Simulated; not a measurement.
The numbers below are computed, except where a source is named.
All-electron atom: Cm40+ in [Xe] 6s2 (not the ground configuration). Level of theory: scalar-relativistic Kohn-Sham, SCAN, spin-unpolarised, spherical densities, finite nucleus; meta-GGA in the generalised Kohn-Sham scheme; Fermi nuclear charge, rms radius 5.8153 fm (a radial shooting solver on a logarithmic mesh with Libxc functionals).

X-ray form factor f0, the Fourier transform of the density (f0(0) = 56):

| sin(theta)/lambda (1/angstrom) | f0 (electrons) |
|---|---|
| 0.05 | 55.882 |
| 0.1 | 55.533 |
| 0.15 | 54.963 |
| 0.2 | 54.188 |
| 0.25 | 53.230 |
| 0.3 | 52.116 |
| 0.4 | 49.530 |
| 0.5 | 46.660 |
| 0.6 | 43.708 |
| 0.8 | 38.112 |
| 1 | 33.320 |
| 1.25 | 28.476 |
| 1.5 | 24.656 |
| 2 | 19.205 |

The run behind this took 0.28 s of wall time on one thread (processor not recorded).
